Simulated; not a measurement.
Consider the formal exchange of groups at a B–C bond: `BCB(C)C` + `NCF` → `CB(C)F` + `BCCN`.

Program: an electronic-structure code. Geometries: PBE0-D4/def2-TZVP. ΔE: electronic, gas phase. CCSD(T)/CBS adds triple-zeta CCSD(T) − MP2 to the extrapolated MP2 energy (def2 sets, frozen cores). One conformer a species, not always the lowest.

`BCB(C)C`:

Cartesian coordinates in Å:
```
B -1.452 -1.474 0.257
C -1.265 -0.101 -0.421
B 0.225 0.337 -0.104
C 0.479 1.492 0.922
C 1.429 -0.382 -0.799
H -1.008 -2.466 -0.246
H -1.991 -1.571 1.323
H -1.974 0.653 -0.076
H -1.302 -0.231 -1.510
H 0.328 2.437 0.377
H 1.494 1.524 1.326
H -0.242 1.508 1.743
H 1.170 -1.002 -1.659
H 2.220 0.319 -1.083
H 1.888 -1.044 -0.050
```

`NCF`:

```xyz
7

N    -0.264   -0.826   -0.217
C     0.180    0.502   -0.132
F     0.250    0.992    1.183
H     0.356   -1.476    0.244
H    -1.205   -0.947    0.130
H     1.188    0.590   -0.542
H    -0.505    1.164   -0.666
```

`CB(C)F`:

```xyz
10

C     1.084   -0.682    0.558
B    -0.397   -0.333    0.200
C    -0.845    0.880   -0.678
F    -1.355   -1.133    0.681
H     1.722    0.202    0.624
H     1.492   -1.293   -0.258
H     1.175   -1.270    1.474
H    -0.986    1.742   -0.012
H    -1.799    0.710   -1.182
H    -0.091    1.178   -1.409
```

`BCCN`:

Cartesian coordinates in Å:
```
B 1.565 0.340 1.071
C 0.131 0.402 0.488
C -0.185 -0.444 -0.743
N -1.570 -0.471 -1.181
H 1.920 1.141 1.888
H 2.327 -0.534 0.764
H -0.207 1.438 0.356
H -0.477 0.045 1.344
H 0.133 -1.476 -0.560
H 0.421 -0.095 -1.585
H -1.888 0.465 -1.403
H -2.169 -0.812 -0.439
```

```
  species  CCSD/def2-TZVPP energy (Eh)
`BCB(C)C`                   -169.65306
    `NCF`                   -194.82675
 `CB(C)F`                   -204.25630
   `BCCN`                   -160.27555
```

**Question.** Work out ΔE.

**Answer.** ΔE = (-204.25630) + (-160.27555) − (-169.65306) − (-194.82675) = -0.05204 Eh = -136.6 kJ/mol. CCSD(T)/CBS gives -134.0 kJ/mol.

Largest T1 diagnostic among the species: 0.011.

From PBE to PBE0 (25 % exact exchange), in def2-TZVPP and without D4, ΔE moves by −5.8 kJ/mol. The D4 term adds +4.2 kJ/mol with B3LYP and +2.5 kJ/mol with PBE0; it sums over pairs of atoms, weighted by their polarisabilities, and B3LYP, whose exchange is more repulsive, gets the larger term.

B3LYP here is the variant with VWN-RPA as its local correlation; programs differ in this.

Wall-clock times of runs on species here (7 to 15 atoms): PBE0-D4/def2-TZVPP single point (4 runs), 1.1 to 3.4 s each; PBE0-D4/def2-TZVP relaxation (4 runs), 8 s to 1.7 min each; PBE0-D4/def2-TZVP vibrational analysis (3 runs), 32 s to 2.6 min each; CCSD(T)/def2-TZVPP single point (4 runs), 13 s to 15 min each. They ran on 2 to 4 threads of Arm Neoverse V1 or Arm Neoverse V2. The hosts were shared, and the program was a development build.
